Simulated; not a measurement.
Cost and result for the atomization energy of `COC(F)C(F)F` (12 atoms, 11 bonds).

Cartesian coordinates in Å:
```
C 0.269 0.369 1.846
O -0.487 0.142 0.670
C 0.264 -0.142 -0.428
F 0.881 -1.364 -0.314
C -0.665 -0.164 -1.633
F 0.076 -0.292 -2.757
F -1.507 -1.210 -1.563
H 1.008 1.163 1.684
H -0.435 0.682 2.615
H 0.780 -0.541 2.167
H 1.064 0.597 -0.591
H -1.249 0.760 -1.695
```

The species carries charge 0 and has multiplicity 1. The structure was optimised at the PBE0-D4/def2-TZVP level. It is one conformer, not always the lowest. Program: an electronic-structure code. All runs use 8 threads of an Arm Neoverse V2 on a shared host. Times are those of one run each, without the atoms' runs, and a repeat can differ threefold. Electronic energies, without spin–orbit coupling; frozen cores. CCSD(T)/CBS adds CCSD(T) − MP2 in def2-TZVPP to the MP2 limit, and its time is that of the two runs behind it. T1 = 0.012. HSE06 is the plane-wave form, built on full-range PBE exchange.

CCSD(T)/CBS is a level of theory with its own doubt, some kJ/mol a heavy atom from the limit and from the frozen cores, so smaller differences don't rank the functionals.

| level | functions | wall time |
| --- | --- | --- |
| BLYP-D4/def2-TZVPP | 287 | 1.4 s |
| revPBE-D4/def2-TZVPP | 287 | 1.5 s |
| PBE0-D4/def2-TZVPP | 287 | 2.2 s |
| HSE06-D4/def2-TZVPP | 287 | 2.2 s |
| CAM-B3LYP-D4/def2-TZVPP | 287 | 2.5 s |
| r2SCANh-D4/def2-TZVPP | 287 | 3.6 s |
| B2PLYP/def2-TZVPP | 287 | 4.1 s |
| ωB97X-V/def2-TZVPP | 287 | 5 s |
| B97M-V/def2-TZVPP | 287 | 6.5 s |
| CCSD(T)/def2-SVP | 123 | 11 s |
| MP2/def2-QZVPP | 549 | 19 s |
| CCSD(T)/def2-TZVPP | 287 | 5.7 min |
| CCSD(T)/CBS(def2) | – | 6 min |

Question: What atomization energy does each give, and how far from CCSD(T)/CBS? (Estimate.)

Answer: Computed: 
| level | atomization (kJ/mol) | difference from CCSD(T)/CBS | per bond |
| --- | --- | --- | --- |
| BLYP-D4/def2-TZVPP | 4748.7 | 12.7 | 1.2 |
| revPBE-D4/def2-TZVPP | 4740.7 | 4.7 | 0.4 |
| PBE0-D4/def2-TZVPP | 4758.8 | 22.8 | 2.1 |
| HSE06-D4/def2-TZVPP | 4763.7 | 27.7 | 2.5 |
| CAM-B3LYP-D4/def2-TZVPP | 4771.4 | 35.4 | 3.2 |
| r2SCANh-D4/def2-TZVPP | 4710.8 | -25.2 | -2.3 |
| B2PLYP/def2-TZVPP | 4684.0 | -52.0 | -4.7 |
| ωB97X-V/def2-TZVPP | 4753.3 | 17.3 | 1.6 |
| B97M-V/def2-TZVPP | 4729.6 | -6.4 | -0.6 |
| CCSD(T)/def2-SVP | 4512.7 | -223.3 | -20.3 |
| MP2/def2-QZVPP | 4825.2 | 89.2 | 8.1 |
| CCSD(T)/def2-TZVPP | 4611.3 | -124.7 | -11.3 |
| CCSD(T)/CBS(def2) | 4736.0 | 0.0 | 0.0 |

From BLYP to BHLYP (50 % exact exchange), in def2-TZVPP and without D4, the atomization energy moves by −207.7 kJ/mol: exact exchange takes away binding that semilocal exchange gives to molecules. The D4 term adds +31.1 kJ/mol with B3LYP and +16.4 kJ/mol with PBE0; it sums over pairs of atoms, weighted by their polarisabilities, and B3LYP, whose exchange is more repulsive, gets the larger term. In def2-TZVPP, CCSD(T) changes the Hartree–Fock value by +1288.8 kJ/mol (the triples alone add +84.1 kJ/mol) and MP2 changes it by +1429.3 kJ/mol; breaking electron pairs costs correlation energy, which Hartree–Fock lacks.

B3LYP here is the variant with VWN-RPA as its local correlation; programs differ in this.
